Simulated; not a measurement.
Input:

Input:
```yaml
crystal:
  periodic: [false, false, false]
  atoms:
    - {symbol: Sn, position_ang: [0.00064110, -0.00096402, -0.03368912]}
    - {symbol: H, position_ang: [1.47232377, 0.01216007, 0.87089296]}
    - {symbol: H, position_ang: [-1.50437896, 0.03604111, 0.81356294]}
basis:
  gaussian:
    orbitals: def2-SVP
magnetization: {spin_polarized: true, initial_magnetization: 2}
correlation: {method: ccsd_t, electrons: outside_noble_gas}
```

What final total energy does it print?

-214.53043 Eh (CCSD(T)/def2-SVP). The basis has 36 functions.

This is an excited triplet: at this geometry the singlet lies 0.70 eV lower at CCSD(T)/CBS(def2-TZVPPD,def2-QZVPPD).
